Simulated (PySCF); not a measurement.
C2H7AlO, charge +1, doublet, geometry from GFN2-xTB (such geometries of metal compounds can be far from the true shape) (a state made from the parent by changing its charge; the spin is typed, not shown lowest). Base run: CCSD(T)/STO-3G run with PySCF.

PySCF was given this input:
```python
from pyscf import gto, scf, cc

mol = gto.Mole()
mol.atom = '''
    Al    0.12779689   -0.03052487    0.08588032
    C    -1.51252269   -1.23402075   -0.00667546
    H    -1.27322400   -2.04556439   -0.69582901
    H    -2.36258910   -0.64733562   -0.35584040
    H    -1.66268311   -1.61638550    1.00500495
    C    -0.10781616    1.62104602   -1.08220245
    H     0.86563295    1.80676454   -1.54062769
    H    -0.38685379    2.44208149   -0.41975372
    H    -0.88151238    1.42220395   -1.82421624
    O     1.44302723   -0.34467359    0.96972339
    H     2.21768508   -0.52970412    1.49029835
'''
mol.basis = 'sto-3g'
mol.charge = 1
mol.spin = 1
mol.verbose = 4
mol.build()

mf = scf.UHF(mol)
mf.kernel()

mycc = cc.CCSD(mf)
mycc.kernel()
et = mycc.ccsd_t()
print('E(CCSD(T)) = %.10f' % (mycc.e_tot + et))
```

Variants of this job, named by their change:

```csv
change,ΔE vs base (kcal/mol),MP2 correlation (Eh),CC correlation without the perturbative part (Eh),basis functions
base,0.000,-0.18391,-0.24219,31
cc.level_shift = 0.2,0.000,-0.18391,-0.24219,31
method = mp2,(withheld),-0.18391,-,31
method = ccsd,5.15,-0.18391,-0.24219,31
density fitting = JK and correlation,-0.349,-0.18389,-0.24218,31
cart = on,0.000,-0.18391,-0.24219,31
method = cisd,(withheld),-,-,31
cc.direct = True,0.000,-0.18391,-0.24219,31
frozen = 9,(withheld),(withheld),(withheld),31
cc.iterative_damping = 0.8,0.000,-0.18391,-0.24219,31
```

### Question
What belongs in the gaps?

### Answer

- method = mp2, ΔE vs base (kcal/mol): 41.72
- method = cisd, ΔE vs base (kcal/mol): 23.14
- frozen = 9, ΔE vs base (kcal/mol): 17.07
- frozen = 9, MP2 correlation (Eh): -0.15938
- frozen = 9, CC correlation without the perturbative part (Eh): -0.21627

Open shells are given as the SCF converged; they aren't shown to be the lowest states, and a large step between rows can be another state.
